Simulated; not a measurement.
Results of a calculation; reference values are marked as such.
C1.5+, configuration [He] 2s2 2p(up 0.5, down 0) (fractional occupations, a model configuration).

Level of theory: scalar-relativistic Kohn-Sham, r2SCAN, spin-polarised, spherical densities, finite nucleus; meta-GGA in the generalised Kohn-Sham scheme; Fermi nuclear charge, rms radius 2.4702 fm (a radial shooting solver on a logarithmic mesh with Libxc functionals).

Energy parts (eV):
part                     energy
total                 -1007.163
kinetic                1005.434
electron-nucleus      -2255.132
Hartree                 367.580
exchange-correlation   -125.045

Orbitals (lengths in bohr, moments of r in powers of bohr; r(90%) holds 90 % of the orbital's charge):
orbital  occ.  eigenvalue (eV)     <r>  r(90%)   <1/r>
1s up       1        -302.0189  0.2695   0.483   5.660
1s down     1        -301.6260  0.2691   0.482   5.666
2s up       1         -33.9404   1.407    2.19   1.020
2s down     1         -32.4985   1.423    2.22   1.005
2p up     0.5         -24.2556   1.403    2.30  0.9228
2p down     0         -22.9465   1.428    2.35  0.9076

The highest occupied level is 2p up at -24.256 eV. Summed over all electrons, <r^2> = 6.138 bohr^2, which gives a Langevin (diamagnetic) susceptibility term of -4.86 x 10^-6 cm^3/mol. The electron density at the nucleus is 131.7 e/bohr^3 (large components only). The density falls to 0.001 e/bohr^3 at r = 2.97 bohr.

Timing: the run behind this took 0.15 s on one thread (processor not recorded).
